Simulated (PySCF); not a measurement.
Task: Give a PBE0-D3(BJ)/def2-SVP geometry of `N#[N]->[Ru+2]1234(<-[C-]#[O+])(<-[C-]#[O+])<-[cH]5[cH]->1[cH]->2[cH-]->3[cH]->45` ([RuCp(CO)2(N2)]+). (Charge +1 and singlet state.)

Result: 
```xyz
17
C7H5N2O2Ru angstrom
Ru    -0.0207    0.0398   -0.6090
C      0.7489   -1.0783    1.1577
C     -0.6802   -1.0799    1.2264
C     -1.1411    0.2570    1.3123
C      0.0165    1.1150    1.2996
C      1.1728    0.2871    1.2270
H      1.3948   -1.9549    1.1256
H     -1.3158   -1.9659    1.1903
H     -2.1793    0.5761    1.4008
H      0.0137    2.2014    1.3887
H      2.2053    0.6385    1.2250
C      1.5396    0.2549   -1.6861
O      2.5004    0.4042   -2.2683
C     -0.9084    1.4579   -1.5350
O     -1.4319    2.3350   -2.0246
N     -0.7646   -1.3529   -1.8569
N     -1.1787   -2.1357   -2.5132
```

Any rigid rotation of these coordinates is as good. Atoms count from 1 in this order. The C–C distances run from 1.417 Å (C3–C4) to 1.441 Å (C4–C5), a spread of 0.024 Å. The C–Ru distances run from 1.908 Å (Ru1–C12) to 2.249 Å (Ru1–C3), a spread of 0.341 Å. Ru1 (ruthenium bonded to 7 C and N) has angles from 36.8° to 156.4°.

Bonds between heavy atoms (Å): Ru1–C2 2.228, Ru1–C3 2.249, Ru1–C4 2.235, Ru1–C5 2.191, Ru1–C6 2.204, Ru1–C12 1.908, Ru1–C14 1.912, Ru1–N16 2.012, C2–C3 1.431, C2–C6 1.431, C3–C4 1.417, C4–C5 1.441, C5–C6 1.424, C12–O13 1.133, C14–O15 1.133, N16–N17 1.102.

Theory: PBE0-D3(BJ)/def2-SVP geometry optimisation, gas phase, def2 core potentials past Kr (PySCF).

Point group: C1 (no symmetry element, even within 0.4 Å). PBE0-D3(BJ)/def2-SVP frequencies: not computed here. Torsions: Ru1–C2–C3–Ru1 0°, Ru1–C2–C6–Ru1 0°, Ru1–C3–C4–Ru1 0°, Ru1–C4–C5–Ru1 0°, Ru1–C5–C6–Ru1 0°.

On one thread, Arm Neoverse V1 (aarch64), shared host, this took 7.7 min wall and 1.1 GiB of memory at its peak. That covers the optimisation of the geometry.
